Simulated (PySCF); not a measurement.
The vertical singlet excitations below were computed for one of the candidates. Method: TDDFT CAM-B3LYP/def2-SVPD, vertical, gas phase, core orbitals frozen in the response in PySCF 2.14.0, density-fitted response routines. Geometries: GFN2-xTB, one conformer each.

| state | E (eV) | λ (nm) | f |
| --- | --- | --- | --- |
| S1 | 6.81 | 182.1 | 0.013 |
| S2 | 6.86 | 180.7 | 0.085 |
| S3 | 7.09 | 174.9 | 0.039 |
| S4 | 7.09 | 174.8 | 0.064 |
| S5 | 7.27 | 170.6 | 0.016 |
| S6 | 7.60 | 163.2 | 0.0005 |
| S7 | 7.87 | 157.5 | 0.028 |
| S8 | 8.09 | 153.3 | 0.022 |

Orbital energies (eV): HOMO-3 -11.81, HOMO-2 -9.82, HOMO-1 -8.80, HOMO -8.47, LUMO 1.22, LUMO+1 1.64, LUMO+2 2.01.

Question: Which structure fits?
A. `C#Cc1noc(CO)n1`
B. `FCCn1ccnc1`
C. `N=C1CCCCC1`
D. `CCN1N=CC=C1F`

Answer: D. Its S1, at 6.81 eV, is the highest among the candidates; the nearest of the others has S1 at 6.36 eV. S1 is HOMO→LUMO (77%). Löwdin shares by element: HOMO carbon 41% or more, nitrogen 30% or more, fluorine 10% (atoms not listed hold the other 19%); LUMO carbon 45% or more, fluorine 10% (atoms not listed hold the other 45%). At the same level the other candidates give, for their lowest levels:
- `FCCn1ccnc1`: 6.36 eV (f 0.096); 6.62 eV (f 0.039); 6.63 eV (f 0.004); 7.04 eV (f 0.003); 7.17 eV (f 0.035); T1 4.55 eV; HOMO -7.99, LUMO 1.00 eV
- `N=C1CCCCC1`: 5.33 eV (f 0.002); 7.03 eV (f 0.034); 7.83 eV (f 0.160); 7.93 eV (f 0.020); 7.94 eV (f 0.045); T1 4.59 eV; HOMO -8.49, LUMO 1.00 eV
- `C#Cc1noc(CO)n1`: 5.70 eV (f 0.000); 5.95 eV (f 0.124); 6.04 eV (f 0.004); 6.46 eV (f 0.000); 6.76 eV (f 0.142); T1 3.90 eV; HOMO -9.44, LUMO -0.52 eV

Shape of the structure used: `[CH3:1][CH2:2][n:3]1[n:4][cH:5][cH:6][c:7]1[F:8]`: C1–C2–N3–N4 95°.
Triplets come from the Tamm–Dancoff approximation.

Cost: 4 timed runs behind this (TDDFT CAM-B3LYP/def2-SVPD; inputs of 13 to 18 atoms) took 44 s to 2.2 min of wall time each, on one thread of Arm Neoverse V1 (where recorded). Some hosts were shared with other jobs.
